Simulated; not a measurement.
The numbers below are computed, except where a source is named.
All-electron atom: Pa LIV in [Kr] 4d2 (the NIST ground configuration).

Code: a radial shooting solver on a logarithmic mesh with Libxc functionals. Model: scalar-relativistic Kohn-Sham, PBE, spin-unpolarised, spherical densities, finite nucleus; Fermi nuclear charge, rms radius 5.6995 fm.

Energy parts (eV):
part                       energy
total                  -682556.61
kinetic                 807528.46
electron-nucleus      -1610353.90
Hartree                 129710.30
exchange-correlation     -9441.46

Orbitals (lengths in bohr, moments of r in powers of bohr):
orbital	occ.	eigenvalue (eV)	<r^4>
1s	2	-115729.3	2.078e-07
2s	2	-23855.57	0.00002848
2p	6	-20377.26	0.00002558
3s	2	-8020.475	0.0009531
3p	6	-7043.813	0.001102
3d	10	-6206.972	0.0008241
4s	2	-3745.184	0.01392
4p	6	-3385.845	0.01702
4d	2	-3053.503	0.01735
5s	0	-2157.175	0.1118
5p	0	-1992.740	0.1361

The highest occupied level is 4d at -3053.5 eV. The density falls to 0.001 e/bohr^3 at r = 0.84 bohr. The electron density at the nucleus is 6.301e+06 e/bohr^3 (large components only).

Run time: the run behind this took 0.13 s of wall time on one thread (processor not recorded).
